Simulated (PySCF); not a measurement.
F₃In, singlet, geometry from GFN2-xTB (such geometries of metal compounds can be far from the true shape) (all electrons, no relativity); PySCF with WB97X/3-21G.

A correct input:

PySCF was given this input:
```python
from pyscf import gto, scf, dft

mol = gto.Mole()
mol.atom = '''
    In    0.000000    0.000000    0.000000
    F    -1.677692   -1.020311    0.030266
    F     0.015199    1.844970   -0.672648
    F     1.662493   -0.824659    0.642382
'''
mol.basis = '3-21g'
mol.charge = 0
mol.spin = 0
mol.verbose = 4
mol.build()

mf = dft.RKS(mol)
mf.xc = 'wb97x'
mf.kernel()
mf.analyze()
```

It converges to -6015.19788 Eh.

Edit:
```diff
 mf.xc = 'wb97x'
-mf.kernel()
-mf.analyze()
+mf.kernel
+print('E =', mf.e_tot)
```

Q: What happens when this is run?

A: mf.kernel was named but not called. No SCF is run; the script ends without an error and prints an energy of 0.

Edit:
```diff
 mf = dft.RKS(mol)
-mf.xc = 'wb97x'
+mf.functional = 'wb97x'
 mf.kernel()
```

Q: What does the program do after this edit?

A: The functional was set on a name that is no attribute, so the default LDA ran. The run ends without an error, but with the wrong result: -6007.97025 Eh against -6015.19788 Eh for the correct input (7.23 Eh). Signs: functional in use LDA,VWN in place of wb97x.

Edit:
```diff
 mol.charge = 0
-mol.spin = 0
+mol.spin = 1
 mol.build()
```

Q: What happens when this is run?

A: spin was given the multiplicity 2S+1, but PySCF reads 2S. The program stops before any SCF cycle: `RuntimeError: Electron number 76 and spin 1 are not consistent`.
